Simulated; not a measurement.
U+, configuration [Rn] 5f3 7s2 (the NIST ground configuration).

Method: scalar-relativistic Kohn-Sham, r2SCAN, spin-polarised, spherical densities, finite nucleus; open shells are filled with parallel spins first (spin-orbit coupling, left out, can overturn this in heavy ions); meta-GGA in the generalised Kohn-Sham scheme; Fermi nuclear charge, rms radius 5.8571 fm; computed with a radial shooting solver on a logarithmic mesh with Libxc functionals.

Energy parts (eV):
| part | energy |
|---|---|
| total | -760954.02 |
| kinetic | 893725.87 |
| electron-nucleus | -1924436.46 |
| Hartree | 282597.28 |
| exchange-correlation | -12840.71 |

Orbitals (lengths in bohr, moments of r in powers of bohr; <r^-3> diverges for s and p1/2; r(90%) holds 90 % of the orbital's charge):
| orbital | occ. | eigenvalue (eV) | r(90%) | <r^-3> | <1/r> | <r^4> |
|---|---|---|---|---|---|---|
| 1s up | 1 | -116058.2 | 0.0253 | - | 122.6 | 1.962e-07 |
| 1s down | 1 | -116058.2 | 0.0253 | - | 122.6 | 1.962e-07 |
| 2s up | 1 | -21743.79 | 0.0896 | - | 28.91 | 0.00002686 |
| 2s down | 1 | -21743.80 | 0.0896 | - | 28.91 | 0.00002686 |
| 2p up | 3 | -18075.34 | 0.0874 | 47520 | 24.15 | 0.00002444 |
| 2p down | 3 | -18075.35 | 0.0874 | 47520 | 24.15 | 0.00002444 |
| 3s up | 1 | -5510.712 | 0.217 | - | 10.67 | 0.0009454 |
| 3s down | 1 | -5510.340 | 0.217 | - | 10.67 | 0.0009453 |
| 3p up | 3 | -4488.469 | 0.228 | 11550 | 9.328 | 0.001128 |
| 3p down | 3 | -4488.084 | 0.228 | 11550 | 9.328 | 0.001128 |
| 3d up | 5 | -3596.618 | 0.214 | 1280 | 8.645 | 0.0008734 |
| 3d down | 5 | -3596.330 | 0.214 | 1280 | 8.645 | 0.0008733 |
| 4s up | 1 | -1418.472 | 0.457 | - | 4.649 | 0.01910 |
| 4s down | 1 | -1418.287 | 0.458 | - | 4.648 | 0.01910 |
| 4p up | 3 | -1083.257 | 0.497 | 3035 | 4.098 | 0.02647 |
| 4p down | 3 | -1083.130 | 0.497 | 3033 | 4.097 | 0.02648 |
| 4d up | 5 | -743.2611 | 0.529 | 306.9 | 3.699 | 0.03343 |
| 4d down | 5 | -743.1099 | 0.529 | 306.8 | 3.698 | 0.03341 |
| 4f up | 7 | -383.5412 | 0.550 | 68.34 | 3.351 | 0.03888 |
| 4f down | 7 | -383.2259 | 0.549 | 68.32 | 3.351 | 0.03879 |
| 5s up | 1 | -322.3182 | 0.945 | - | 2.082 | 0.3521 |
| 5s down | 1 | -321.2107 | 0.943 | - | 2.088 | 0.3492 |
| 5p up | 3 | -219.2777 | 1.07 | 705.1 | 1.800 | 0.5786 |
| 5p down | 3 | -217.6801 | 1.07 | 711.0 | 1.806 | 0.5731 |
| 5d up | 5 | -109.2399 | 1.29 | 58.29 | 1.493 | 1.201 |
| 5d down | 5 | -107.1327 | 1.29 | 58.92 | 1.499 | 1.194 |
| 5f up | 3 | -11.3525 | 2.33 | 5.632 | 0.9295 | 14.44 |
| 5f down | 0 | -9.1381 | 2.44 | 5.473 | 0.9122 | 18.81 |
| 6s up | 1 | -57.2824 | 2.09 | - | 0.8956 | 8.369 |
| 6s down | 1 | -55.2906 | 2.11 | - | 0.8863 | 8.729 |
| 6p up | 3 | -31.9739 | 2.58 | 117.8 | 0.7191 | 19.63 |
| 6p down | 3 | -30.5081 | 2.62 | 113.1 | 0.7083 | 20.96 |
| 7s up | 1 | -10.0921 | 5.27 | - | 0.3391 | 333.2 |
| 7s down | 1 | -9.7319 | 5.43 | - | 0.3293 | 373.6 |

The highest occupied level is 7s down at -9.732 eV. The density falls to 0.001 e/bohr^3 at r = 5.02 bohr. The spin density at the nucleus is 9.35 e/bohr^3 (1s 0.10, 2s -0.30, 3s -9.01, 4s 11.46, 5s -41.76, 6s 36.23, 7s 12.63). Spin moment in Bohr magnetons: 3. Summed over all electrons, <r^2> = 84.62 bohr^2, which gives a Langevin (diamagnetic) susceptibility term of -67 x 10^-6 cm^3/mol.

The run behind this took 0.24 s (wall time) on one thread (processor not recorded).
